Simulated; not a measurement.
Values are calculated unless marked as measured or tabulated.
Fr-, configuration [Rn] 7s2. Code: a radial shooting solver on a logarithmic mesh with Libxc functionals. Model: scalar-relativistic Kohn-Sham, PBE, spin-polarised, spherical densities, point nucleus; hard spherical wall at 15 bohr.

Radial electron density D(r) = 4 pi r^2 rho(r):

r (bohr),D(r) (e/bohr)
0.002897,61.61
0.00399,83.21
0.005495,104.7
0.007628,120.3
0.0105,123.0
0.01447,114.4
0.02008,109.5
0.02765,127.9
0.03839,161.0
0.05287,163.1
0.07281,135.5
0.1011,144.6
0.1392,156.4
0.1917,106.9
0.2661,101.4
0.3664,103.7
0.5046,53.35
0.7005,33.26
0.9647,23.30
1.329,10.97
1.844,6.222
2.54,3.074
3.498,0.9814
4.855,0.4233
6.686,0.3096
9.208,0.1481
12.78,0.01835

D(r) has 4 maxima, at r = 0.00954, 0.0458, 0.127, 0.320 bohr, and minima at 0.0188, 0.0814, 0.229 bohr, inside which lie 1.86, 10.96, 30.13 electrons.

Run time: the run behind this took 0.27 s of wall time on one thread (processor not recorded).
